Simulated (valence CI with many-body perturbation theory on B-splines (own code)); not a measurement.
**Fm LXVIII: key properties**

Calculated by valence CI with perturbative core correlation (CI+MBPT): five valence electrons over a frozen Dirac-Fock core [Ar] 3d10, radial functions for each j: 11 s, 11 p, 10 d, 8 f, 5 g, 2 h, with the one-electron correlation potential Σ1, the two-electron term Σ2, the three-electron term Σ3, Breit, model QED; selected CI, second order for the rest, scaled by the run's own slope (own B-spline code, finite nucleus).

No measured spectrum was set against this ion. As an estimate, large intervals hold to a few tenths of a per cent, small ones and those within an open d or f shell to about a per cent. Among the levels kept, up to 2100 cm⁻¹ of a level comes from second order outside the variational space, and about a tenth of that is noise between levels of different J, which matters for small intervals.

Levels are named by their leading jj configuration (3d3/2^4 stands for four electrons in 3d with j = 3/2), which in mixed levels can hold well under half, so a name can repeat and another be missing.

Rates and lifetimes use the calculated energies. Strong lines usually hold to 10 to 20 %, long lifetimes can be off by a factor of two.

(1) What is the ground level?

(2) Where does the other parity begin?

(3) How well does LS coupling describe the low levels?

(4) What is the ionisation energy?

(5) Name the longest-lived excited levels whose lifetime is computed, and their main decay.

Answers

(1) (4s^2 4p1/2^2 4p3/2) J=3/2, composition 49 % 4s²4p³ ²P° + 27 % 4s²4p³ ²D° + 23 % 4s²4p³ ⁴S°, g = 1.332.

(2) At (4s^2 4p1/2^2 4d3/2) J=3/2, 250.8 eV.

(3) Among the lowest 20 levels the leading LS term, summed over configurations, holds 55 % on average. For single configurations the figures are 54 % in LS and 98 % in jj coupling. Terms mix most in the J = 5/2 level at 359.2 eV, where the leading one holds 36 %.

(4) 4840.7 eV; NIST lists 4840 ± 40 eV (theoretical).

(5) (4s^2 4p1/2 4p3/2 4d5/2) J=9/2 at 836.4 eV lives 6.29 ns, mostly by E2 to (4s^2 4p1/2^2 4d5/2) J=5/2; (4s^2 4p1/2 4p3/2^2) J=5/2 at 489.7 eV lives 2.83 ns, mostly by M1 to (4s^2 4p1/2^2 4p3/2) J=3/2; (4s^2 4p1/2 4p3/2^2) J=1/2 at 500.4 eV lives 1.53 ns, mostly by M1 to (4s^2 4p1/2^2 4p3/2) J=3/2.

Time and hardware: the calculation behind this needed 5 min of wall time on one thread of Arm Neoverse V2. The host was shared, so the time is rough.
